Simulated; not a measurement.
All-electron atom: Md4+ in [Hg] 5f11 6p5 6d1 (not the ground configuration).

Calculated with a radial shooting solver on a logarithmic mesh with Libxc functionals: scalar-relativistic Kohn-Sham, PBEsol, spin-polarised, spherical densities, finite nucleus; open shells are filled with parallel spins first (spin-orbit coupling, left out, can overturn this in heavy ions); Fermi nuclear charge, rms radius 5.89 fm (estimated from 0.836 A^(1/3) + 0.57 fm).

Energy parts (hartree):
total: -35595.7360
kinetic: 43729.8869
electron-nucleus: -91669.2727
Hartree: 12894.5921
exchange-correlation: -550.9423

Orbitals (lengths in bohr, moments of r in powers of bohr; r(max) is where P^2 peaks; r(90%) holds 90 % of the orbital's charge):
| orbital | occ. | eigenvalue (hartree) | <r> | <r^4> | r(90%) | r(max) |
|---|---|---|---|---|---|---|
| 1s up | 1 | -5373.377 | 0.01181 | 1.172e-07 | 0.0221 | 0.006778 |
| 1s down | 1 | -5373.375 | 0.01181 | 1.172e-07 | 0.0221 | 0.006778 |
| 2s up | 1 | -1044.196 | 0.04952 | 0.00001526 | 0.0778 | 0.04155 |
| 2s down | 1 | -1044.193 | 0.04952 | 0.00001526 | 0.0778 | 0.04155 |
| 2p up | 3 | -835.9389 | 0.04751 | 0.00001547 | 0.0779 | 0.03660 |
| 2p down | 3 | -835.9356 | 0.04751 | 0.00001547 | 0.0779 | 0.03660 |
| 3s up | 1 | -272.6566 | 0.1281 | 0.0005368 | 0.189 | 0.1185 |
| 3s down | 1 | -272.6375 | 0.1281 | 0.0005367 | 0.189 | 0.1185 |
| 3p up | 3 | -216.0473 | 0.1346 | 0.0006941 | 0.202 | 0.1237 |
| 3p down | 3 | -216.0269 | 0.1346 | 0.0006940 | 0.202 | 0.1237 |
| 3d up | 5 | -173.8090 | 0.1231 | 0.0005441 | 0.190 | 0.1016 |
| 3d down | 5 | -173.7920 | 0.1231 | 0.0005441 | 0.190 | 0.1016 |
| 4s up | 1 | -74.43083 | 0.2748 | 0.01036 | 0.393 | 0.2627 |
| 4s down | 1 | -74.41639 | 0.2749 | 0.01036 | 0.393 | 0.2627 |
| 4p up | 3 | -56.00966 | 0.3004 | 0.01519 | 0.433 | 0.2855 |
| 4p down | 3 | -55.99674 | 0.3003 | 0.01518 | 0.433 | 0.2855 |
| 4d up | 5 | -39.91938 | 0.3103 | 0.01862 | 0.457 | 0.2879 |
| 4d down | 5 | -39.90494 | 0.3102 | 0.01860 | 0.457 | 0.2879 |
| 4f up | 7 | -23.75098 | 0.2995 | 0.01867 | 0.459 | 0.2457 |
| 4f down | 7 | -23.73072 | 0.2995 | 0.01863 | 0.459 | 0.2457 |
| 5s up | 1 | -18.64773 | 0.5558 | 0.1662 | 0.783 | 0.5331 |
| 5s down | 1 | -18.58966 | 0.5554 | 0.1656 | 0.782 | 0.5328 |
| 5p up | 3 | -12.71092 | 0.6313 | 0.2837 | 0.896 | 0.5981 |
| 5p down | 3 | -12.64074 | 0.6306 | 0.2824 | 0.895 | 0.5976 |
| 5d up | 5 | -7.16133 | 0.7263 | 0.5346 | 1.05 | 0.6654 |
| 5d down | 5 | -7.08134 | 0.7252 | 0.5314 | 1.05 | 0.6647 |
| 6s up | 1 | -4.09772 | 1.195 | 3.588 | 1.69 | 1.105 |
| 6s down | 1 | -4.00135 | 1.196 | 3.599 | 1.69 | 1.104 |
| 6p up | 3 | -2.63936 | 1.469 | 8.405 | 2.10 | 1.329 |
| 6p down | 2 | -2.54581 | 1.474 | 8.575 | 2.11 | 1.329 |
| 5f up | 7 | -2.07927 | 0.9905 | 2.515 | 1.54 | 0.7939 |
| 5f down | 4 | -1.98809 | 0.9895 | 2.533 | 1.54 | 0.7919 |
| 6d up | 1 | -1.38673 | 2.025 | 32.25 | 2.95 | 1.766 |
| 7s up | 0 | -1.32544 | 2.630 | 81.32 | 3.69 | 2.452 |
| 6d down | 0 | -1.31007 | 2.059 | 34.80 | 3.01 | 1.780 |
| 7s down | 0 | -1.27052 | 2.664 | 85.28 | 3.73 | 2.486 |
| 7p up | 0 | -0.97246 | 3.256 | 190.2 | 4.57 | 3.070 |
| 6f up | 0 | -0.61515 | 3.686 | 344.9 | 5.35 | 3.288 |

The highest occupied level is 6d up at -37.735 eV. The electron density at the nucleus is 1.494e+07 e/bohr^3 (large components only). The density falls to 0.001 e/bohr^3 at r = 3.34 bohr. Spin moment in Bohr magnetons: 5. The spin density at the nucleus is -61.13 e/bohr^3 (1s -3.65, 2s -2.95, 3s -16.18, 4s 16.03, 5s -52.36, 6s -2.02). Summed over all electrons, <r^2> = 45.78 bohr^2, which gives a Langevin (diamagnetic) susceptibility term of -36.3 x 10^-6 cm^3/mol.

Cost: the run behind this took 0.38 s of wall time on one thread (processor not recorded).
